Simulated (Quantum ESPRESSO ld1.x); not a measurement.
The mean radii <r> (bohr) of the occupied orbitals of an atom or ion are listed with their occupations. All-electron calculation, Dirac Kohn-Sham, PBEsol, spin-unpolarised, spherical densities, point nucleus. Program: ld1.x of Quantum ESPRESSO 7.5.

| orbital | occ. | <r> |
|---|---|---|
| 1s1/2 | 2 | 0.01257 |
| 2s1/2 | 2 | 0.05194 |
| 2p1/2 | 2 | 0.04176 |
| 2p3/2 | 4 | 0.05271 |
| 3s1/2 | 2 | 0.1356 |
| 3p1/2 | 2 | 0.1271 |
| 3p3/2 | 4 | 0.1467 |
| 3d3/2 | 4 | 0.1261 |
| 3d5/2 | 6 | 0.1318 |
| 4s1/2 | 2 | 0.2934 |
| 4p1/2 | 2 | 0.2909 |
| 4p3/2 | 4 | 0.3289 |
| 4d3/2 | 4 | 0.3235 |
| 4d5/2 | 6 | 0.3345 |
| 4f5/2 | 6 | 0.3190 |
| 4f7/2 | 8 | 0.3243 |
| 5s1/2 | 2 | 0.6013 |
| 5p1/2 | 2 | 0.6217 |
| 5p3/2 | 4 | 0.7023 |
| 5d3/2 | 4 | 0.7743 |
| 5d5/2 | 6 | 0.8023 |
| 6s1/2 | 2 | 1.331 |
| 6p1/2 | 2 | 1.490 |
| 6p3/2 | 4 | 1.761 |
| 5f5/2 | 3.85714 | 1.217 |
| 5f7/2 | 5.14286 | 1.267 |
| 7s1/2 | 1 | 3.607 |

Name the element and its charge. Open shells, if any, are shared by 2j + 1.

Answer. Z = 97, berkelium, charge +1: Bk+ in [Rn] 5f9 7s1. The 1s radius gives Z: for a bare nucleus <r> = (2 gamma + 1)/(2Z) with gamma = sqrt(1 - (Z/c)^2), 0.01244 bohr for Z = 97, and screening makes it slightly larger (0.01257 here). The occupations add up to 96, and the charge is Z minus that.

Time and hardware: the run behind this needed 2.4 s on one thread (processor not recorded).
